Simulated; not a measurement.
Reactions of `C[SiH2]SS`.

Calculated with an electronic-structure code (gas phase, PBE0-D4/def2-TZVP geometries, no zero-point term in ΔE). CCSD(T)/CBS adds triple-zeta CCSD(T) − MP2 to the extrapolated MP2 energy (def2 sets, frozen cores). This one scheme is used for every species. DFT in def2-TZVPP. def2 core potentials past Kr. For Hf, Se outer-core shells are correlated without core-valence functions, which leaves a few kJ/mol of doubt a bond. Scalar relativity is left out up to krypton. Each species was taken in one conformer, which may not be the lowest.

```
                                                                        reaction  ωB97M-V (kJ/mol)  HF/CBS(def2) (kJ/mol)  CCSD/CBS(def2) (kJ/mol)  ωB97X-V (kJ/mol)
                                                      `C[SiH2]SS` → `C[SiH](S)S`              -106                   -108                     -108              -106
                                           `C[SiH2]SS` + H₂O → `O[SiH2]SS` + CH₄              -100                   -114                      -98              -100
                                           `C[SiH2]SS` + H–F → `F[SiH2]SS` + CH₄              -138                   -155                     -136              -138
                                                       `C[SiH2]SS` → `CSS[SiH3]`                46                     43                       45                43
                                   `C[SiH2]SS` + `CNBF` → `CN(C)BF` + `[SiH3]SS`                72                     66                       70                68
                       `C[SiH2]SS` + `OC[SiH](O)F` → `O[SiH2]SS` + `C[SiH](F)CO`                16                     16                       17                16
                                          `C[SiH2]SS` + HCl → `SS[SiH2]Cl` + CH₄              -100                   -107                     -100               -99
                     `C[SiH2]SS` + `NC(O)S[SiH3]` → `C[SiH2]S[SiH3]` + `NC(O)SS`               -22                    -19                      -22               -23
`C[SiH2]SS` + `C[S][Hf]([OH])([F])[Cl]` → `C[O][Hf]([F])([Cl])[S]C` + `[SiH3]SS`                93                     78                       92                87
                              `C[SiH2]SS` + `O=C[SeH]` → `C[SiH2][Se]C=O` + `SS`                 1                      0                       -2                 1
```

Task: Give the CCSD(T)/CBS values in the same order. (Estimate.)

Result: The calculation gave: -108, -97, -133, 43, 70, 17, -100, -22, 92, -2 kJ/mol.

Largest T1 diagnostic: 0.015, for `C[S][Hf]([OH])([F])[Cl]`.

Wall times of runs on species here (2 to 13 atoms): PBE0-D4/def2-TZVPP single point (23 runs), 0.15 to 14 s each on 2 to 4 threads, plus one NVIDIA H100 GPU for 2 of the runs; wB97X-V/def2-TZVPP single point (23 runs), 0.4 to 19 s each on 2 to 4 threads, plus one NVIDIA H100 GPU for 2 of the runs; PBE0-D4/def2-TZVP relaxation (23 runs), 0.65 s to 2.6 min each on 2 to 4 threads, plus one NVIDIA H100 GPU for 2 of the runs; PBE0-D4/def2-TZVP vibrational analysis (18 runs), 0.8 s to 6.7 min each on 2 to 4 threads. They ran on various AMD EPYC, Arm Neoverse and Intel Xeon processors (where recorded). Some hosts and some GPUs were shared, so the times are rough. The program was a development build.
